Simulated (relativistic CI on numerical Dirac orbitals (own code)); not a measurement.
# Line list: Forbidden lines, Bk XXXVI

Calculated at this level of theory: Dirac-Coulomb-Breit CI, orbitals from a KLI potential per configuration, QED by a radiative potential, unscaled Slater integrals (own radial code, finite nucleus).

Configuration list (outside the closed core [Kr] 4d10): 4f¹⁴5s², 4f¹⁴5s5p, 4f¹⁴5s5d, 4f¹⁴5s5f, 4f¹³5s²5p, 4f¹⁴5p5d, 4f¹⁴5s5g, 4f¹³5s²5d, 4f¹⁴5p², 4f¹³5p³, 4f¹³5p²5d, 4f¹⁴5d², 4f¹³5p5d², 4f¹³5d³, 4f¹⁴5f², 4f¹³5p5f², 4f¹³5d5f². Double excitations out of closed p, d and f shells are left out; levels of such configurations are missing from the list, as are those of other unlisted configurations, and high levels can miss mixing partners.

| λ vac (nm) | Lower | Upper | Type | A (s⁻¹) | E lower (10³ cm⁻¹) | E upper (10³ cm⁻¹) |
| --- | --- | --- | --- | --- | --- | --- |
| 3.0660 | 4f¹⁴5p² ³P0 [4] | 4f¹³5p³ ³F2 [69] | E2 | 2.92e+07 | 1281.5 | 4543.1 |
| 3.1031 | 4f¹⁴5s² ¹S0 [1] | 4f¹³5s²5p ³F2 [27] | E2 | 2.90e+07 | 0.0 | 3222.6 |
| 3.1737 | 4f¹⁴5p² ¹D2 [8] | 4f¹³5p³ ³F4 [88] | E2 | 7.73e+07 | 2089.3 | 5240.2 |
| 3.1884 | 4f¹⁴5p² ³P1 [7] | 4f¹³5p³ ³F2 [85] | E2 | 5.80e+07 | 2079.6 | 5216.0 |
| 3.1891 | 4f¹⁴5p² ³P1 [7] | 4f¹³5p³ ³F3 [84] | E2 | 8.94e+07 | 2079.6 | 5215.3 |
| 3.2058 | 4f¹⁴5p² ³P0 [4] | 4f¹³5p³ ³D2 [62] | E2 | 9.79e+07 | 1281.5 | 4400.9 |
| 3.2428 | 4f¹⁴5s² ¹S0 [1] | 4f¹³5s²5p ¹D2 [21] | E2 | 1.05e+08 | 0.0 | 3083.7 |
| 3.3349 | 4f¹³5s²5p ³G4 [10] | 4f¹³5p³ ³H6 [89] | E2 | 7.65e+05 | 2243.1 | 5241.6 |
| 3.3372 | 4f¹³5s²5p ³G4 [10] | 4f¹³5p³ ³G5 [87] | E2 | 6.36e+05 | 2243.1 | 5239.6 |
| 3.3711 | 4f¹³5s²5p ³D3 [9] | 4f¹³5p³ ⁵F5 [81] | E2 | 6.14e+05 | 2238.6 | 5204.9 |
| 4.0435 | 4f¹⁴5p² ³P1 [7] | 4f¹³5p³ ³F3 [70] | E2 | 8.18e+06 | 2079.6 | 4552.7 |
| 4.0593 | 4f¹⁴5p² ³P1 [7] | 4f¹³5p³ ³F2 [69] | E2 | 1.40e+07 | 2079.6 | 4543.1 |
| 4.0593 | 4f¹⁴5p² ¹D2 [8] | 4f¹³5p³ ³F3 [70] | E2 | 1.10e+07 | 2089.3 | 4552.7 |
| 4.0753 | 4f¹⁴5p² ¹D2 [8] | 4f¹³5p³ ³F2 [69] | E2 | 5.50e+06 | 2089.3 | 4543.1 |
| 4.0904 | 4f¹⁴5p² ¹D2 [8] | 4f¹³5p³ ³G4 [68] | E2 | 1.81e+07 | 2089.3 | 4534.0 |
| 4.1030 | 4f¹⁴5p² ³P1 [7] | 4f¹³5p³ ³D1 [67] | E2 | 1.75e+07 | 2079.6 | 4516.9 |
| 4.5784 | 4f¹³5s²5p ³D3 [9] | 4f¹³5p³ ³F4 [66] | E2 | 4.49e+05 | 2238.6 | 4422.7 |
| 4.5878 | 4f¹³5s²5p ³G4 [10] | 4f¹³5p³ ³F4 [66] | E2 | 5.53e+05 | 2243.1 | 4422.7 |
| 4.6138 | 4f¹³5s²5p ³G4 [10] | 4f¹³5p³ ³F3 [65] | E2 | 7.57e+05 | 2243.1 | 4410.5 |
| 4.6234 | 4f¹³5s²5p ³G5 [20] | 4f¹³5p³ ³H6 [89] | E2 | 8.31e+05 | 3078.7 | 5241.6 |
| 4.6277 | 4f¹³5s²5p ³G5 [20] | 4f¹³5p³ ³G5 [87] | E2 | 6.49e+05 | 3078.7 | 5239.6 |
| 4.6357 | 4f¹³5s²5p ³F2 [12] | 4f¹³5p³ ³G4 [68] | E2 | 7.78e+05 | 2376.8 | 4534.0 |
| 4.6357 | 4f¹³5s²5p ³D3 [9] | 4f¹³5p³ ³G5 [61] | E2 | 6.99e+05 | 2238.6 | 4395.7 |
| 4.6620 | 4f¹³5s²5p ¹F3 [22] | 4f¹³5p³ ³G5 [87] | E2 | 6.47e+05 | 3094.6 | 5239.6 |
| 4.6835 | 4f¹³5s²5p ³F4 [23] | 4f¹³5p³ ³H6 [89] | E2 | 5.38e+05 | 3106.5 | 5241.6 |
| 11.522 | 4f¹³5s²5p ³D3 [9] | 4f¹³5s²5p ³F4 [23] | E2 | 6.57e+05 | 2238.6 | 3106.5 |
| 11.522 | 4f¹³5s²5p ³D3 [9] | 4f¹³5s²5p ³F4 [23] | M1 | 2.15e+06 | 2238.6 | 3106.5 |
| 11.548 | 4f¹³5s²5p ³G3 [11] | 4f¹³5s²5p ³F3 [29] | E2 | 8.98e+05 | 2366.0 | 3231.9 |
| 11.548 | 4f¹³5s²5p ³G3 [11] | 4f¹³5s²5p ³F3 [29] | M1 | 2.86e+06 | 2366.0 | 3231.9 |
| 11.582 | 4f¹³5s²5p ³G4 [10] | 4f¹³5s²5p ³F4 [23] | E2 | 8.09e+05 | 2243.1 | 3106.5 |
| 11.582 | 4f¹³5s²5p ³G4 [10] | 4f¹³5s²5p ³F4 [23] | M1 | 2.99e+06 | 2243.1 | 3106.5 |
| 11.682 | 4f¹³5s²5p ³D3 [9] | 4f¹³5s²5p ¹F3 [22] | M1 | 3.80e+06 | 2238.6 | 3094.6 |
| 11.695 | 4f¹³5s²5p ³F2 [12] | 4f¹³5s²5p ³F3 [29] | M1 | 2.20e+06 | 2376.8 | 3231.9 |
| 11.815 | 4f¹³5s²5p ³G3 [11] | 4f¹³5s²5p ³G4 [26] | M1 | 5.04e+06 | 2366.0 | 3212.3 |
| 11.822 | 4f¹³5p³ ³G5 [61] | 4f¹³5p³ ³H6 [89] | M1 | 1.58e+06 | 4395.7 | 5241.6 |
| 11.823 | 4f¹³5s²5p ³F2 [12] | 4f¹³5s²5p ³F2 [27] | M1 | 3.82e+06 | 2376.8 | 3222.6 |
| 11.878 | 4f¹⁴5s5p ³P°0 [2] | 4f¹⁴5s5p ³P°2 [5] | E2 | 5.70e+05 | 563.4 | 1405.3 |
| 11.903 | 4f¹³5s²5p ³D3 [9] | 4f¹³5s²5p ³G5 [20] | E2 | 9.32e+05 | 2238.6 | 3078.7 |
| 11.967 | 4f¹³5s²5p ³G4 [10] | 4f¹³5s²5p ³G5 [20] | E2 | 3.61e+05 | 2243.1 | 3078.7 |
| 11.967 | 4f¹³5s²5p ³G4 [10] | 4f¹³5s²5p ³G5 [20] | M1 | 4.95e+06 | 2243.1 | 3078.7 |
| 11.969 | 4f¹³5s²5p ³F2 [12] | 4f¹³5s²5p ³G4 [26] | E2 | 8.46e+05 | 2376.8 | 3212.3 |
| 12.358 | 4f¹³5p³ ³G5 [61] | 4f¹³5p³ ⁵F5 [81] | M1 | 6.26e+06 | 4395.7 | 5204.9 |
| 12.566 | 4f¹⁴5s5p ³P°1 [3] | 4f¹⁴5s5p ³P°2 [5] | E2 | 7.23e+05 | 609.5 | 1405.3 |
| 12.566 | 4f¹⁴5s5p ³P°1 [3] | 4f¹⁴5s5p ³P°2 [5] | M1 | 4.62e+06 | 609.5 | 1405.3 |
| 12.784 | 4f¹³5p³ ³F4 [66] | 4f¹³5p³ ⁵F5 [81] | M1 | 2.67e+06 | 4422.7 | 5204.9 |

Terms are leading LS components. Brackets give the number of a level in order of energy, since labels repeat. The list gives strong lines, with weight on those to low levels, among the lowest 200 of 3180 levels, so that lines to higher ones, which can be the strongest, are missing. Levels whose partners in the same complex of configurations lie outside the list can be far off, and so can their lines. Rates are taken at the computed energies, electric ones in the length gauge.

At this charge energies of transitions that change n are usually good to better than 1 %, and those within a shell (Δn = 0) to a few per cent.

LS names give the leading component of a level, which can be under half, so a name can repeat, a term be missing and a line seem to break the LS rules.

The run behind this took 3.8 s of wall time on one thread of Intel Xeon Platinum 8488C (Sapphire Rapids). The host was shared with other jobs, which can slow a run.
